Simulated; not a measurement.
Charge is removed step by step from the 3p down level of Rf3+, starting from [Ne] 3s2 3p(up 3, down 3) 3d10 4s2 4p6 4d10 4f14 5s2 5p6 5d10 5f14 6s2 6p6 7s1. Calculated with a radial shooting solver on a logarithmic mesh with Libxc functionals: scalar-relativistic Kohn-Sham, PBEsol, spin-polarised, spherical densities, finite nucleus; open shells are filled with parallel spins first (spin-orbit coupling, left out, can overturn this in heavy ions); Fermi nuclear charge, rms radius 5.95 fm (estimated from 0.836 A^(1/3) + 0.57 fm).

[
 {"removed (e)": "0", "E - E(0) (eV)": "0.000", "eigenvalue (eV)": "-6371.0", "E minus straight line (eV)": "0.000"},
 {"removed (e)": "0.125", "E - E(0) (eV)": "794.95", "eigenvalue (eV)": "-6383.5", "E minus straight line (eV)": "-5.518"},
 {"removed (e)": "0.25", "E - E(0) (eV)": "1591.5", "eigenvalue (eV)": "-6396.1", "E minus straight line (eV)": "-9.468"},
 {"removed (e)": "0.375", "E - E(0) (eV)": "2389.6", "eigenvalue (eV)": "-6408.6", "E minus straight line (eV)": "-11.845"},
 {"removed (e)": "0.5", "E - E(0) (eV)": "3189.2", "eigenvalue (eV)": "-6421.3", "E minus straight line (eV)": "-12.646"},
 {"removed (e)": "0.625", "E - E(0) (eV)": "3990.5", "eigenvalue (eV)": "-6433.9", "E minus straight line (eV)": "-11.866"},
 {"removed (e)": "0.75", "E - E(0) (eV)": "4793.3", "eigenvalue (eV)": "-6446.6", "E minus straight line (eV)": "-9.501"},
 {"removed (e)": "0.875", "E - E(0) (eV)": "5597.7", "eigenvalue (eV)": "-6459.3", "E minus straight line (eV)": "-5.547"},
 {"removed (e)": "1", "E - E(0) (eV)": "6403.7", "eigenvalue (eV)": "-6472.1", "E minus straight line (eV)": "0.000"}
]

Removing the whole electron costs 6403.7 eV by Delta-SCF, against 6371.0 eV from minus the eigenvalue at the starting occupation. Slater's transition state (half an electron removed) gives 6421.3 eV. Integrating minus the eigenvalue over the occupation (Janak's theorem) gives 6421.3 eV. In this scalar-relativistic scheme the density is built from large components alone, so the theorem holds only approximately. The mean slope of the eigenvalue, de/dn, is 101 eV per electron.

Timing: 9 timed runs behind this took 0.3 to 0.35 s of wall time each (median 0.31 s), on one thread (processor not recorded).
